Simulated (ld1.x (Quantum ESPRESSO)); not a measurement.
## Pseudopotential generation for caesium: ultrasoft, PBE, scalar-relativistic.

* Element: caesium
* Generator: ld1.x (Quantum ESPRESSO) 7.5
* Type: ultrasoft
* Functional: PBE
* Relativity: scalar-relativistic
* Frozen core: [Xe]
* Valence charge: 1
* Reference configuration: 5d0 6s0.75 6p0.25
* Partial waves: 6s (bound): rcut 3.20, rcutus 3.80 bohr; 6s channel at 0.45 Ry: rcut 3.20, rcutus 3.80 bohr; 6p (bound): rcut 3.95, rcutus 4.65 bohr; 6p channel at 1.2 Ry: rcut 3.95, rcutus 4.65 bohr; 5d (bound, empty): rcut 3.70, rcutus 4.30 bohr; 5d channel at 2.45 Ry: rcut 3.70, rcutus 4.30 bohr; 4f channel at 0.5 Ry: rcut 4.05, rcutus 5.00 bohr
* Local potential: all-electron potential smoothed inside 4.85 bohr (lloc = -1)
* Core correction: Bessel-smoothed model core inside 3.30 bohr
* Augmentation charge: PSQ, inside the norm-conserving radii

All-electron outer shells of the reference configuration (PBE, scalar-relativistic, ld1.x):

| shell | level (eV) | outermost node (bohr) | outermost maximum (bohr) |
| --- | --- | --- | --- |
| 5s | -27.06 | 0.82 | 1.54 |
| 5p | -13.84 | 0.89 | 1.79 |
| 6s | -2.25 | 2.11 | 4.74 |
| 6p | -0.90 | 2.60 | 6.72 |
| 5d | -0.58 | 1.06 | 3.34 |

Question: Does the generator finish with these settings?

Answer: No. ld1.x (Quantum ESPRESSO) 7.5 stopped with "chargeps: negative rho": the pseudo-density turned negative during the self-consistent test, most likely because a state had been found with a wrong node count and its wave set to zero before. Before that it printed "Warning: n=1, l=0 expected 0 nodes, found 1".

The calculation behind this lasted 0.57 s of wall time on one thread (processor not recorded).
